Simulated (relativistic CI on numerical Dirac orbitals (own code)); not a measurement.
Calculated levels, Ts⁹⁴⁺

These numbers are calculated, not measured: Dirac-Coulomb-Breit CI, separate exchange-only KLI orbitals for each configuration, a model potential for QED, unscaled Slater integrals (own radial code, finite nucleus).

Configuration list (outside the closed core [Ne]): 3s²3p⁶3d⁵, 3s²3p⁵3d⁶, 3s²3p⁴3d⁷, 3s3p⁶3d⁶, 3p⁶3d⁷, 3s²3p⁶3d⁴4s, 3s3p⁵3d⁷, 3s²3p⁶3d⁴4p, 3s²3p⁶3d⁴4d, 3s²3p⁵3d⁵4s, 3s²3p⁶3d⁴4f, 3s²3p⁶3d³4s², 3s²3p⁶3d³4s4d, 3s²3p⁶3d⁴5s, 3s²3p⁶3d³4p², 3s3p⁶3d⁴4s². Levels of other configurations are missing.

The lowest level is 3s²3p⁶3d⁵ ²D5/2, with 29 % of that term; Hund's rules for 3s²3p⁶3d⁵ give ⁶S with J = 5/2, of which the calculation keeps J, while another term leads.

| No. | Configuration | Term | J | E (10³ cm⁻¹) | % | Next component (%) |
| --- | --- | --- | --- | --- | --- | --- |
| 1 | 3s²3p⁶3d⁵ | ²D | 5/2 | 0.0 | 29 | 22 ²F |
| 2 | 3s²3p⁶3d⁵ | ⁴P | 5/2 | 4720.8 | 27 | 26 ⁶S |
| 3 | 3s²3p⁶3d⁵ | ²H | 11/2 | 4832.5 | 49 | 26 ⁴G |
| 4 | 3s²3p⁶3d⁵ | ⁴G | 7/2 | 4854.5 | 28 | 28 ²F |
| 5 | 3s²3p⁶3d⁵ | ⁴D | 3/2 | 4911.4 | 35 | 24 ⁴P |
| 6 | 3s²3p⁶3d⁵ | ²G | 9/2 | 4949.8 | 40 | 22 ⁴F |
| 7 | 3s²3p⁶3d⁵ | ²D | 5/2 | 5029.0 | 45 | 23 ²F |
| 8 | 3s²3p⁶3d⁵ | ²G | 7/2 | 5084.5 | 39 | 38 ²F |
| 9 | 3s²3p⁶3d⁵ | ²S | 1/2 | 5141.2 | 39 | 27 ⁴P |
| 10 | 3s²3p⁶3d⁵ | ²D | 3/2 | 5408.6 | 69 | 13 ⁴F |
| 11 | 3p⁵3d⁶(3F) | ⁴G° | 11/2 | 9472.0 | 44 | 22 ⁶F° |
| 12 | 3s²3p⁶3d⁵ | ⁶S | 5/2 | 9573.1 | 41 | 26 ⁴G |
| 13 | 3p⁵3d⁶(1D) | ²D° | 5/2 | 9614.3 | 32 | 21 ⁴P° |
| 14 | 3p⁵3d⁶(3F) | ⁴F° | 9/2 | 9628.7 | 38 | 27 ²G° |
| 15 | 3s²3p⁶3d⁵ | ⁴G | 11/2 | 9654.1 | 52 | 48 ²I |
| 16 | 3s²3p⁶3d⁵ | ⁴D | 7/2 | 9690.0 | 53 | 43 ⁴G |
| 17 | 3s²3p⁶3d⁵ | ²I | 13/2 | 9691.3 | 100 |  |
| 18 | 3p⁵3d⁶(3P) | ⁴D° | 7/2 | 9694.4 | 36 | 27 ²F° |
| 19 | 3s²3p⁶3d⁵ | ⁴G | 9/2 | 9698.5 | 66 | 33 ²G |
| 20 | 3p⁵3d⁶(1D) | ²P° | 1/2 | 9804.9 | 44 | 21 ⁴D° |
| 21 | 3s²3p⁶3d⁵ | ⁴D | 1/2 | 9830.3 | 80 | 20 ²S |
| 22 | 3s²3p⁶3d⁵ | ²F | 5/2 | 9830.6 | 43 | 35 ⁴D |
| 23 | 3s²3p⁶3d⁵ | ⁴P | 3/2 | 9836.4 | 54 | 36 ⁴F |
| 24 | 3s²3p⁶3d⁵ | ²H | 9/2 | 9887.8 | 55 | 45 ⁴F |
| 25 | 3s²3p⁶3d⁵ | ²G | 7/2 | 9918.2 | 61 | 35 ²F |
| 26 | 3s²3p⁶3d⁵ | ²D | 3/2 | 9964.0 | 80 | 20 ⁴D |
| 27 | 3s²3p⁶3d⁵ | ⁴F | 5/2 | 9991.2 | 67 | 27 ²D |
| 28 | 3p⁵3d⁶(3F) | ²F° | 7/2 | 9994.6 | 30 | 30 ⁴D° |
| 29 | 3s²3p⁶3d⁵ | ²G | 7/2 | 10059.5 | 50 | 30 ²F |
| 30 | 3s²3p⁶3d⁵ | ⁴P | 1/2 | 10085.7 | 53 | 46 ²P |

Energies count from the lowest computed level; ° marks odd parity. Percentages are summed over parent terms; the parents shown are those of the largest component, closed shells are left out there.

The mean weight of the leading LS term, summed over parents, in these 30 levels is 49 %, and that of the leading jj configuration (from the same eigenvectors) 100 %, so jj coupling describes them better and the LS labels are nominal.

At this charge energies of transitions that change n are usually good to better than 1 %, and those within a shell (Δn = 0) to a few per cent.

LS names give the leading component of a level, which can be under half, so a name can repeat, a term be missing and a line seem to break the LS rules.

Time and hardware: the run behind this took 0.9 s on one thread (processor not recorded).
